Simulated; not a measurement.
Q: The mean radii <r> (bohr) of the occupied orbitals of an atom or ion are listed with their occupations. All-electron calculation, Dirac Kohn-Sham, BLYP, spin-unpolarised, spherical densities, finite nucleus; Fermi nuclear charge, rms radius of each element as measured or else 0.836 A^(1/3) + 0.57 fm. Program: a radial shooting solver on a logarithmic mesh with Libxc functionals.

orbital  occ.      <r>
1s1/2       2  0.01554
2s1/2       2  0.06415
2p1/2       2  0.05247
2p3/2       4  0.06139
3s1/2       2   0.1580
3p1/2       2   0.1478
3p3/2       4   0.1615

Name the element and its charge. Open shells, if any, fill j = l - 1/2 first.

A: Z = 84, polonium, charge +66: Po66+ in [Ar]. The 1s radius gives Z: for a bare nucleus <r> = (2 gamma + 1)/(2Z) with gamma = sqrt(1 - (Z/c)^2), 0.01536 bohr for Z = 84, and screening makes it slightly larger (0.01554 here). The occupations add up to 18, and the charge is Z minus that.

Timing: the run behind this took 0.06 s on one thread (processor not recorded).
